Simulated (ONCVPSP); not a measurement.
**Configuration tests for S (Z = 16) (ONCV)**

S, optimised norm-conserving Vanderbilt (ONCV), made with ONCVPSP 4.0.1 (LDA (Perdew-Wang 92), scalar-relativistic). Core [Ne], reference 3s1 3p5. Waves: 3s: rc 1.20 bohr, ncon 3, nbas 6, qcut 5.3 1/bohr, 2 projectors, debl 3.7 Ha; 3p: rc 1.50 bohr, ncon 4, nbas 8, qcut 4.6 1/bohr, 2 projectors, debl 3.8 Ha. Local part: polynomial inside 0.90 bohr (lpopt 3, dvloc0 3 Ha). Core correction: Teter function, fcfact 3, rcfact 1.25.

Energies are relative to the spin-unpolarised reference configuration 3s1 3p5; without spin polarisation the order of configurations can differ from experiment.

| valence configuration | charge | ΔE all-electron (eV) | error AE − PS (meV) |
| --- | --- | --- | --- |
| 3s2 3p4 | 0 | -10.242 | +2.9 |
| 3s2 3p3 | +1 | 1.616 | +2.6 |
| 3s2 3p2 | +2 | 23.986 | +15 |
| 3s2 3p0 | +4 | 105.121 | +203 |

Levels in the configuration 3s2 3p0:

```
level  all-electron (eV)  pseudo (eV)
   3s            -66.058      -65.844
```

Run time: the ONCVPSP run behind this took 3.4 s of wall time on one thread (processor not recorded).
